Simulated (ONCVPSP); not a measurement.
## Scattering properties, ONCV potential for americium (Am)

```json
{
  "Element": "Am (Z = 95)",
  "Generator": "ONCVPSP 4.0.1",
  "Type": "optimised norm-conserving Vanderbilt (ONCV)",
  "Functional": "PBE",
  "Relativity": "scalar-relativistic",
  "Frozen core": "[Xe] 4f14 5d10",
  "Valence charge": "17",
  "Reference configuration": "5f7 6s2 6p6 7s2",
  "Partial waves": "6s+7s: rc 2.65 bohr, ncon 3, nbas 6, qcut 6 1/bohr, 2 projectors; 6p: rc 1.85 bohr, ncon 3, nbas 7, qcut 5 1/bohr, 2 projectors, debl 3.4 Ha; d scattering state at 0.26 Ha: rc 2.15 bohr, ncon 4, nbas 8, qcut 5.2 1/bohr, 1 projector; 5f: rc 1.20 bohr, ncon 4, nbas 7, qcut 10.2 1/bohr, 2 projectors, debl 1.5 Ha",
  "Local potential": "polynomial inside 0.95 bohr (lpopt 3, dvloc0 0 Ha)",
  "Core correction": "Teter function, fcfact 5.5, rcfact 1.5"
}
```

In the d channel the program set the typed energies aside and used 0.050 Ha.

The phase is arctan(r·R′/R) of the radial function R(r), unwrapped; energies in Ha, scanned from -3 to 5 Ha. A pole is an energy at which the radial function vanishes at the test radius. The pseudo phase is shifted by a multiple of π to meet the all-electron one at the reference energy, and phase errors are pseudo minus all-electron; the curves can meet again beyond the range given. Levels narrower than the energy grid can be missing from the lists of poles. Where the grid stepped over a known ghost or core level, its pole and its step of π were put in at the level’s energy.

Question: For each channel, where are the poles, and over which energies does the pseudopotential scatter like the atom?

Answer:

```csv
channel,radius (bohr),reference energy (Ha),"poles, all-electron","poles, pseudo",unbroken range about the reference energy with phases within 0.05 rad,phase error 1 Ha above the reference energy (rad)
s,2.69,-0.14,"-1.81, 1.90","-1.81, 1.86, 4.94",below 2.9,-0.001
p,1.88,-0.84,0.81,"-1.24, 0.81",above -1.2,+0.000
d,2.18,0.05,1.79,"-1.29, 1.79",-1.1 to 3.4,+0.001
f,1.22,-0.09,2.81,2.81,the whole range,+0.000
```

Note: ghosts flagged at negative energy: s at -237.6 eV, p at -33.8 eV, d at -35.5 eV; GHOST(+) flags only above 600 eV. A true bound ghost makes a file unfit for plane-wave use.

Phases in the s channel:

```csv
E (Ha),all-electron,pseudo
-2.98,1.354,1.354
-2.54,1.309,1.309
-2.10,1.123,1.122
-1.66,-1.722,-1.722
-1.22,-1.864,-1.865
-0.78,-2.021,-2.021
-0.34,-2.430,-2.431
0.10,-3.678,-3.678
0.54,-4.348,-4.349
0.98,-4.549,-4.550
1.42,-4.644,-4.647
1.86,-4.707,-4.713
2.30,-4.761,-4.772
2.74,-4.819,-4.849
3.18,-4.904,-5.024
3.62,-5.098,-6.476
4.06,-6.043,-7.621
4.50,-7.378,-7.777
4.94,-7.630,-7.854
```

The phases are scanned on a grid, which can step over a narrow ghost, so a range of agreement may be shorter than given.

The ONCVPSP run behind this took 4.5 s of wall time on one thread (processor not recorded).
